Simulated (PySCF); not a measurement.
Compound: C₅H₁₀F₃P.
Bonds: C1–C2, C2–P3, P3–C4, C4–C5, C5–C6, C6–F7, C6–F8, C6–F9. Hydrogens: H10, H11, H12 on C1; H13, H14 on C2; H15 on P3; H16, H17 on C4; H18, H19 on C5.

All values: PBE0/pcSseg-1 (PySCF, non-relativistic), on one gas-phase PBE0-D3(BJ)/def2-SVP geometry that isn't relaxed in the solvent. The solvent is an IEF-PCM continuum (van der Waals radii × 1.2). The model holds no explicit solvent molecules, cavitation or dispersion.

Gas phase at PBE0/pcSseg-1: HOMO -6.92 eV, LUMO 0.74 eV, dipole 2.72 D.

What does the continuum do to the energy, the frontier levels and the dipole at PBE0/pcSseg-1 in chloroform and tetrahydrofuran?

| solvent | ε | E(solvent) − E(gas) (kcal/mol) | polarisation term (kcal/mol) | distortion of the solute (kcal/mol) | HOMO (eV) | LUMO (eV) | dipole (D) |
| --- | --- | --- | --- | --- | --- | --- | --- |
| chloroform | 4.711 | -3.11 | -3.45 | 0.34 | -6.88 | 0.91 | 3.21 |
| tetrahydrofuran | 7.426 | -3.58 | -4.04 | 0.46 | -6.88 | 0.92 | 3.29 |

The polarisation term is half the interaction of the solute with the surface charges that it induces; the rest is the cost of distorting the solute's density. The sum is the electrostatic part of solvation alone. From chloroform to tetrahydrofuran the lowering changes by a factor 1.15, Onsager's factor (ε − 1)/(2ε + 1) by 1.14 and ε itself by 1.6.

Which radius a makes the point-dipole formula ΔE = −[(ε − 1)/(2ε + 1)]·μ²/a³ give the value in tetrahydrofuran, with the gas-phase dipole?

μ = 1.070 au and |ΔE| = 0.00570 Eh give a = 2.29 Å; the farthest nucleus lies 4.13 Å from the centroid of the nuclei, so such a sphere wouldn't even hold the nuclei. The formula assumes a rigid point dipole at the centre of a sphere.

Which Hirshfeld charges (PBE0/pcSseg-1) respond most in chloroform (means over atoms taken as equivalent)?

| atoms | environment | gas (e) | solvent (e) | change |
| --- | --- | --- | --- | --- |
| P3 | phosphine phosphorus | +0.098 | +0.079 | -0.019 |
| H18/H19 | methylene hydrogen | +0.050 | +0.055 | +0.005 |
| H16/H17 | methylene hydrogen | +0.039 | +0.044 | +0.005 |
| F7/F8/F9 | fluorine of a CF3 group | -0.090 | -0.095 | -0.005 |
| C4 | sp3 carbon bound to phosphorus | -0.116 | -0.113 | +0.003 |
| H13/H14 | methylene hydrogen | +0.039 | +0.042 | +0.003 |
| C2 | sp3 carbon bound to phosphorus | -0.108 | -0.106 | +0.002 |
| C5 | chain CH2 carbon | -0.096 | -0.095 | +0.001 |

Conformer computed: `[CH3:1][CH2:2][PH:3][CH2:4][CH2:5][C:6]([F:7])([F:8])[F:9]`: C1–C2–P3–C4 -80°, C2–P3–C4–C5 179°, P3–C4–C5–C6 70°, C4–C5–C6–F7 -67°.

Time and hardware: 3 timed runs behind this (PBE0/pcSseg-1 NMR shielding; inputs of 19 atoms) needed 41 to 48 s of wall time each, on one thread of Intel Xeon Platinum 8559C. The hosts were shared with other jobs.
